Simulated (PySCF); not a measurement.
A series of related compounds: Cu(PH3)(CN) (SMILES N#[C][Cu]<-[PH3]); Cu(PH3)H ([H][Cu]<-[PH3], CuH$_{4}$P); Cu(PH3)(SH) (SMILES [PH3]->[Cu][SH]); Cu(PH3)(vinyl), C$_{2}$H$_{6}$CuP; Cu(PH3)Me (SMILES [CH3][Cu]<-[PH3]); Cu(PH3)F ([F][Cu]<-[PH3], CuFH$_{3}$P); SMILES [OH][Cu]<-[PH3], CuH$_{4}$OP; `[NH2][Cu]<-[PH3]`, CuH$_{5}$NP; Cu(PH3)Cl, ClCuH$_{3}$P; SMILES [SiH3][Cu]<-[PH3], CuH$_{6}$PSi; `[PH3]->[Cu][Br]`, BrCuH$_{3}$P; `F[C](F)(F)[Cu]<-[PH3]`, CH$_{3}$CuF$_{3}$P.

Calculated, not measured (PySCF): coordinates at the PBE0-D3(BJ)/def2-SVP level, σ from GIAO-B3LYP/pcSseg-1 (pcSseg-2 on Cu). Gas phase, averaged over atoms made equivalent by symmetry, fast rotation or ring inversion, no relativistic terms, single conformer.

Shifts are taken against calculated references (same method and geometry level): H3PO4 for 31P (σref 297.42).

Problem. How does the 63Cu shielding change along the series?

Solution. 
| compound | change | σ (ppm) | HOMO–LUMO gap (eV) |
| --- | --- | --- | --- |
| Cu(PH3)(CN) | anion: Cl to CN | 1212 | 6.15 |
| Cu(PH3)H | anion: Cl to H | 1206 | 5.34 |
| Cu(PH3)(SH) | anion: Cl to SH | 1038 | 4.57 |
| Cu(PH3)(vinyl) | anion: Cl to vinyl | 1054 | 5.10 |
| Cu(PH3)Me | anion: Cl to Me | 989 | 5.13 |
| Cu(PH3)F | anion: Cl to F | 889 | 6.08 |
| Cu(PH3)(OH) | anion: Cl to OH | 830 | 5.12 |
| Cu(PH3)(NH2) | anion: Cl to NH2 | 835 | 4.04 |
| Cu(PH3)Cl | base | 1076 | 5.76 |
| Cu(PH3)(SiH3) | anion: Cl to SiH3 | 1264 | 5.07 |
| Cu(PH3)Br | anion: Cl to Br | 1115 | 5.37 |
| Cu(PH3)(CF3) | anion: Cl to CF3 | 1194 | 5.29 |

Problem. How does the 31P shift change along the series?

Solution. 
```csv
compound,change,δ (ppm),HOMO–LUMO gap (eV)
Cu(PH3)(CN),anion: Cl to CN,-214.0,6.15
Cu(PH3)H,anion: Cl to H,-228.1,5.34
Cu(PH3)(SH),anion: Cl to SH,-226.8,4.57
Cu(PH3)(vinyl),anion: Cl to vinyl,-224.3,5.10
Cu(PH3)Me,anion: Cl to Me,-231.1,5.13
Cu(PH3)F,anion: Cl to F,-208.3,6.08
Cu(PH3)(OH),anion: Cl to OH,-213.7,5.12
Cu(PH3)(NH2),anion: Cl to NH2,-214.8,4.04
Cu(PH3)Cl,base,-219.1,5.76
Cu(PH3)(SiH3),anion: Cl to SiH3,-238.3,5.07
Cu(PH3)Br,anion: Cl to Br,-223.3,5.37
Cu(PH3)(CF3),anion: Cl to CF3,-217.9,5.29
```

Relativistic effects, spin–orbit coupling among them, are left out; they matter for Br and for the light atoms bonded to it.

Cost: 12 timed runs behind this (B3LYP/pcSseg-1 Cu:pcSseg-2 NMR shielding; inputs of 6 to 10 atoms) took 6.6 to 24 s of wall time each (median 8.8 s), on one thread of Arm Neoverse V1 or Intel Xeon Platinum 8259CL (where recorded). Some hosts were shared, so the times are rough.
